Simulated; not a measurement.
Gas-phase electronic energies from the program, PBE0-D4/def2-TZVP geometries. CBS: MP2 limit from def2 TZ/QZ plus the TZ coupled-cluster correction, frozen cores. This one scheme is used for every species, atoms too. For atomizations the MP2-based limit and the directly extrapolated one differ by several kJ/mol either way, and by 10 to 25 for some Ge, Se and Sn compounds, so smaller differences from it don't rank the levels. Functionals use def2-TZVPP. B3LYP here is the variant with VWN-RPA as its local correlation; programs differ in this. HSE06 is defined as in plane-wave codes. Open shells (•) are unrestricted, without spin–orbit coupling. Spin–orbit coupling would lower the free atoms: a little for C, F, O. One conformer a species, not always the lowest.

Consider the atomization: `FC(F)C(F)COC(F)(F)F` → 4 C• + 6 F• + 4 H• + O•.

`FC(F)C(F)COC(F)(F)F`:

```xyz
15

F    -2.454    0.782    0.887
C    -1.363    0.803    1.688
F    -1.369   -0.333    2.425
C    -0.091    0.849    0.861
F     0.012    2.110    0.322
C    -0.086   -0.188   -0.229
O     1.250   -0.267   -0.718
C     1.433   -1.056   -1.784
F     0.734   -0.648   -2.850
F     2.716   -1.042   -2.093
F     1.066   -2.324   -1.548
H    -1.442    1.666    2.355
H     0.760    0.694    1.531
H    -0.395   -1.154    0.179
H    -0.769    0.109   -1.027
```

| level | ΔE (eV) | difference from CCSD(T)/CBS |
| --- | --- | --- |
| LDA (SPW92) | 77.52 | 13.55 |
| PBE-D4 | 66.83 | 2.86 |
| BLYP-D4 | 64.16 | 0.19 |
| B97M-V | 63.97 | 0.00 |
| PBE0-D4 | 64.48 | 0.51 |
| B3LYP-D4 | 63.55 | -0.42 |
| r2SCAN0-D4 | 62.59 | -1.38 |
| HSE06-D4 | 64.56 | 0.59 |
| BHLYP-D4 | 60.42 | -3.55 |
| CAM-B3LYP-D4 | 64.49 | 0.52 |
| ωB97X-V | 64.34 | 0.37 |
| ωB97M-V | 64.34 | 0.37 |
| B2PLYP | 63.18 | -0.79 |
| PBE-QIDH | 63.71 | -0.26 |
| PBE | 66.51 | 2.54 |
| revPBE | 63.14 | -0.83 |
| BLYP | 63.46 | -0.51 |
| r2SCAN | 64.41 | 0.44 |
| PBE0 | 64.22 | 0.25 |
| B3LYP | 63.05 | -0.92 |
| r2SCANh | 63.62 | -0.35 |
| HSE06 | 64.31 | 0.34 |
| BHLYP | 60.08 | -3.89 |
| CAM-B3LYP | 64.23 | 0.26 |
| LC-ωPBE | 64.64 | 0.67 |
| HF/def2-SVP | 45.00 | -18.97 |
| MP2/def2-SVP | 63.31 | -0.66 |
| CCSD/def2-SVP | 60.26 | -3.71 |
| CCSD(T)/def2-SVP | 61.08 | -2.89 |
| HF/def2-TZVPP | 43.94 | -20.03 |
| MP2/def2-TZVPP | 64.82 | 0.85 |
| SCS-MP2/def2-TZVPP | 63.26 | -0.71 |
| CCSD/def2-TZVPP | 60.87 | -3.10 |
| CCSD(T)/def2-TZVPP | 62.20 | -1.77 |
| HF/def2-QZVPP | 44.02 | -19.95 |
| MP2/def2-QZVPP | 65.86 | 1.89 |
| SCS-MP2/def2-QZVPP | 64.38 | 0.41 |
| HF/CBS(def2) | 44.03 | -19.94 |
| MP2/CBS(def2) | 66.58 | 2.61 |
| CCSD/CBS(def2) | 62.64 | -1.33 |
| CCSD(T)/CBS | 63.97 | 0 |

**Question.** What do rigid-rotor, harmonic-oscillator terms from PBE0-D4/def2-TZVP frequencies (298.15 K, 1 bar) make of the CCSD(T)/CBS value? (Estimate.)

**Answer.** Computed: ΔZPE = -2.51 eV, ΔH = +62.11 eV, ΔS = 1774 J/(mol·K), ΔG = +56.63 eV. Open shells count their whole term as degenerate. Modes under 50 cm⁻¹ make the entropy rough.

Largest T1 diagnostic among the species: 0.012.

In def2-TZVPP, CCSD(T) changes the Hartree–Fock value by +18.26 eV (the triples alone add +1.33 eV) and MP2 changes it by +20.88 eV; breaking electron pairs costs correlation energy, which Hartree–Fock lacks. From PBE to PBE0 (25 % exact exchange), in def2-TZVPP and without D4, ΔE moves by −2.30 eV: exact exchange takes away binding that semilocal exchange gives to molecules. The D4 term adds +0.50 eV with B3LYP and +0.27 eV with PBE0; it sums over pairs of atoms, weighted by their polarisabilities, and B3LYP, whose exchange is more repulsive, gets the larger term.

Wall times of runs on species here (15 atoms): r2SCAN0-D4/def2-TZVPP single point, 2.9 s; CAM-B3LYP-D4/def2-TZVPP single point, 4 s; PBE0-D4/def2-TZVPP single point, 4.4 s; wB97X-V/def2-TZVPP single point, 6 s; wB97M-V/def2-TZVPP single point, 11 s; PBE0-D4/def2-TZVP vibrational analysis, 1.9 min. They ran on one NVIDIA H100 GPU, with 4 threads of AMD EPYC 7R13. The hosts and some GPUs were shared, so the times are rough. The program was a development build.
